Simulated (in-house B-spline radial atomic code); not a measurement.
Ionisation energies along the 44-electron series, configuration [Kr] 4d8, as differences of self-consistent energies. NIST's values go from ground level to ground level; the uncertainty of those that are theory runs from under 0.1 % in few-electron ions to several per cent in heavy many-electron ones. Computed with a radial B-spline atomic code at the basis-set limit: non-relativistic Hartree-Fock, average of the configuration, point nuclei.

For ions that NIST doesn't list, the configuration is carried over from the isoelectronic series.

This level leaves out relativity, spin-orbit splitting included, which matters for heavy ions.

```tsv
ion	configuration after	ionisation energy (eV)	IE/(q+1)² (eV)	-ε less Coulomb ΔSCF (eV)	tabulated value (eV)	tabulated kind	computed minus tabulated (eV)
Pa47+	[Kr] 4d7	2636.0	1.1441	1.5205	2620	tabulated theory	16
U48+	[Kr] 4d7	2733.7	1.1386	1.5226	2718	tabulated theory	16
Np49+	[Kr] 4d7	2833.1	1.1333	1.5247	2817	tabulated theory	16
Pu50+	[Kr] 4d7	2934.3	1.1281	1.5267	2918	tabulated theory	16
Am51+	[Kr] 4d7	3037.1	1.1232	1.5287	3021	tabulated theory	16
Cm52+	[Kr] 4d7	3141.7	1.1184	1.5307	3125	tabulated theory	17
Bk53+	[Kr] 4d7	?	?	?	?	tabulated theory	?
Cf54+	[Kr] 4d7	3355.9	1.1094	1.5345	3340	tabulated theory	16
Es55+	[Kr] 4d7	3465.6	1.1051	1.5364	3449	tabulated theory	17
Fm56+	[Kr] 4d7	3576.9	1.1009	1.5382	3561	tabulated theory	16
Md57+	[Kr] 4d7	3690.0	1.0969	1.54	3675	tabulated theory	15
No58+	[Kr] 4d7	3804.8	1.093	1.5418	3790	tabulated theory	15
Lr59+	[Kr] 4d7	3921.3	1.0893	1.5435	3906	tabulated theory	15
Rf60+	[Kr] 4d7	4039.5	1.0856	1.5452	4025	tabulated theory	15
Db61+	[Kr] 4d7	4159.5	1.0821	1.5469	4145	tabulated theory	14
Sg62+	[Kr] 4d7	4281.1	1.0786	1.5485	4267	tabulated theory	14
Bh63+	[Kr] 4d7	?	?	?	?	tabulated theory	?
Hs64+	[Kr] 4d7	4529.4	1.0721	1.5517	4516	tabulated theory	13
Mt65+	[Kr] 4d7	4656.2	1.0689	1.5533	4640	tabulated theory	16
Ds66+	[Kr] 4d7	4784.6	1.0659	1.5548	4770	tabulated theory	15
Rg67+	[Kr] 4d7	4914.8	1.0629	1.5563	-	-	-
Cn68+	[Kr] 4d7	5046.6	1.06	1.5578	-	-	-
Fl70+	[Kr] 4d7	?	?	?	-	-	-
Mc71+	[Kr] 4d7	5452.4	1.0518	1.5621	-	-	-
Lv72+	[Kr] 4d7	5591.1	1.0492	1.5635	-	-	-
Ts73+	[Kr] 4d7	5731.5	1.0467	1.5648	-	-	-
Og74+	[Kr] 4d7	5873.6	1.0442	1.5662	-	-	-
```

Q: Fill in the row of Bk53+.

A: ionisation energy (eV): 3247.9; IE/(q+1)² (eV): 1.1138; -ε less Coulomb ΔSCF (eV): 1.5326; tabulated value (eV): 3232; computed minus tabulated (eV): 16.

Q: Fill in the row of Bh63+.

A: ionisation energy (eV): 4404.4; IE/(q+1)² (eV): 1.0753; -ε less Coulomb ΔSCF (eV): 1.5501; tabulated value (eV): 4390; computed minus tabulated (eV): 14.

Q: Fill in the row of Fl70+.

A: ionisation energy (eV): 5315.5; IE/(q+1)² (eV): 1.0544; -ε less Coulomb ΔSCF (eV): 1.5607.

Time and hardware: 54 timed runs behind this took 0.04 to 0.09 s of wall time each (median 0.07 s), on one thread (processor not recorded).
